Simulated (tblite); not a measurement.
Compound: 1,2-benzisothiazole, C₇H₅NS.
SMILES: `c1ccc2sncc2c1`

Method: GFN2-xTB as coded in tblite; computed harmonic values from a numerical Hessian at the method's own geometry, unscaled. The method is semi-empirical: single wavenumbers can be off by several per cent or more.

Harmonic wavenumbers (cm⁻¹): 181.7, 189.5, 330.1, 393.5, 461.6, 485.8, 513.5, 544.8, 680.4, 684.3, 712.4, 766.6, 776.0, 833.2, 870.6, 872.3, 909.1, 925.5, 1038.8, 1067.8, 1151.8, 1164.6, 1182.5, 1229.8, 1290.4, 1350.5, 1393.4, 1456.7, 1500.7, 1560.6, 1589.6, 3082.0, 3088.1, 3096.1, 3102.2, 3112.6.

A = 3322, B = 1320, C = 944.8 MHz; mass 135.014 u (most abundant isotopes); point group Cs, symmetry number 1.

Question: What is the zero-point energy?

Answer: ½Σν̃ = 21795 cm⁻¹ = 260.72 kJ/mol.

Question: Give the ideal-gas entropy at 200 K and 1 bar in the rigid-rotor, harmonic-oscillator model (classical rotation).

Answer: Translation 161.73, rotation 115.27, vibration 24.32: S = 301.3 J/(mol K).

Question: And Cp and H(200 K) − H(0)?

Answer: Cp = 80.32 J/(mol K), of which vibrations give 47.07 (their classical limit is 36 R = 299.3); H(200 K) − H(0) = 9.98 kJ/mol without the zero-point energy, 3.33 from vibrations.

Question: What must be added to the electronic energy to get the Gibbs energy at 200 K and 1 bar?

Answer: ZPE + [H(200 K) − H(0)] − T·S = 260.72 + 9.98 − 60.27 = 210.43 kJ/mol.

Question: Which modes carry the vibrational entropy at 200 K?

Answer: 181.7 cm⁻¹: 6.66; 189.5 cm⁻¹: 6.35; 330.1 cm⁻¹: 2.84; 393.5 cm⁻¹: 1.98; 461.6 cm⁻¹: 1.34; 485.8 cm⁻¹: 1.17 J/(mol K); the other 30 give 3.99 together.

Question: How do the functions run with temperature in this model?

Answer: 
```json
{"T (K)": "50", "S (J/(mol K))": "231.4", "Cp (J/(mol K))": "35.6", "H − H(0) (kJ/mol)": "1.68", "G − H(0) (kJ/mol)": "-9.89", "ln q(vib)": "0.01"}
{"T (K)": "100", "S (J/(mol K))": "259.3", "Cp (J/(mol K))": "46.8", "H − H(0) (kJ/mol)": "3.73", "G − H(0) (kJ/mol)": "-22.20", "ln q(vib)": "0.16"}
{"T (K)": "298.15", "S (J/(mol K))": "340.6", "Cp (J/(mol K))": "119.2", "H − H(0) (kJ/mol)": "19.77", "G − H(0) (kJ/mol)": "-81.79", "ln q(vib)": "2.08"}
{"T (K)": "373.15", "S (J/(mol K))": "370.5", "Cp (J/(mol K))": "147.1", "H − H(0) (kJ/mol)": "29.78", "G − H(0) (kJ/mol)": "-108.46", "ln q(vib)": "3.15"}
{"T (K)": "500", "S (J/(mol K))": "419.1", "Cp (J/(mol K))": "185.6", "H − H(0) (kJ/mol)": "51.00", "G − H(0) (kJ/mol)": "-158.57", "ln q(vib)": "5.16"}
{"T (K)": "750", "S (J/(mol K))": "504.6", "Cp (J/(mol K))": "234.5", "H − H(0) (kJ/mol)": "104.11", "G − H(0) (kJ/mol)": "-274.34", "ln q(vib)": "9.39"}
{"T (K)": "1000", "S (J/(mol K))": "576.3", "Cp (J/(mol K))": "263.2", "H − H(0) (kJ/mol)": "166.60", "G − H(0) (kJ/mol)": "-409.72", "ln q(vib)": "13.52"}
```

q(vib) and H(0) count from the zero-point level.

Hindered rotation and anharmonicity are outside this model.

Run on an x86-64 server with one thread (shared host). This covers the Hessian and the dipole derivatives.
